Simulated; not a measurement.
**Reading a saddle point**

A first-order saddle point of Si₂H₇ClO₃F₂, singlet, PBE0-D4/def2-TZVP, with one imaginary mode of 266i cm⁻¹:

Si1  (-1.218, -0.115, 0.412)
O2  (0.113, -0.169, -0.676)
Si3  (0.600, 0.893, -1.886)
F4  (-1.167, -1.759, 0.547)
F5  (-2.722, -0.141, -0.105)
Cl6  (-1.267, 2.099, 0.327)
H7  (0.762, -0.806, 1.681)
O8  (-0.547, -0.023, 1.974)
H9  (0.984, -0.839, 0.110)
O10  (1.434, -1.258, 1.035)
H11  (1.380, 2.017, -1.325)
H12  (1.493, 0.063, -2.735)
H13  (-0.573, 1.342, -2.659)
H14  (-0.471, 0.894, 2.259)
H15  (1.200, -2.198, 1.041)
(Å)

Basis: def2-TZVPP and def2-QZVPP; cores frozen in the correlated methods. Extrapolation: Hartree–Fock as exp(−7.88 √X), correlation as X^−2.97.

Problem. Which contacts change along the imaginary mode, and what lies on either side? (Judge from chemistry; the calculation decides.)

Solution. By the calculation: The step is Si₂H₃ClOF₂ ([F][Si]([F])([Cl])[O][SiH3]) + H₂O + H₂O → SiHClOF₂ ([OH][Si]([F])([F])[Cl]) + SiH₄O ([OH][SiH3]) + H₂O, with the molecules in contact on both sides. Shortening one way: Si1–O8, O2–H9, H7–O10; lengthening the same way: H7–O8, H9–O10.
| pair | one side (Å) | saddle (Å) | other side (Å) |
| --- | --- | --- | --- |
| Si1–O8 | 2.01 | 1.70 | 1.63 |
| O2–H9 | 2.05 | 1.35 | 1.03 |
| H7–O10 | 1.64 | 1.04 | 0.96 |
| H7–O8 | 1.00 | 1.55 | 4.88 |
| H9–O10 | 0.97 | 1.11 | 1.51 |

Problem. Which side is lower, and how far does the saddle lie above each? (Judge from chemistry; the value comes from the calculation.)

Solution. Computed: The side with H7–O8, H9–O10 short is lower by 7.37 kcal/mol; the saddle lies 15.56 kcal/mol above it and 8.19 kcal/mol above the other (CCSD(T) at an estimated basis limit (MP2 extrapolated from triple and quadruple zeta, plus CCSD(T) − MP2 in triple zeta); electronic energies).

T1 diagnostic: at most 0.012.

Labels in which every atom is bracketed show which atoms are joined, not bond orders.

For scale, one of the runs: CCSD(T)/def2-TZVPP, 379 basis functions, launched by `dft run in.yaml --threads 4 --pin off --events-out ev --progress --plain --max-ram 66560MiB --backend cuda --devices 0, --max-vram 37GiB`. Time: 31 s of wall clock on 4 CPU threads of an AMD EPYC 7R13 and a share of one NVIDIA H100; the host was shared. Peak host memory: 0.92 GiB.
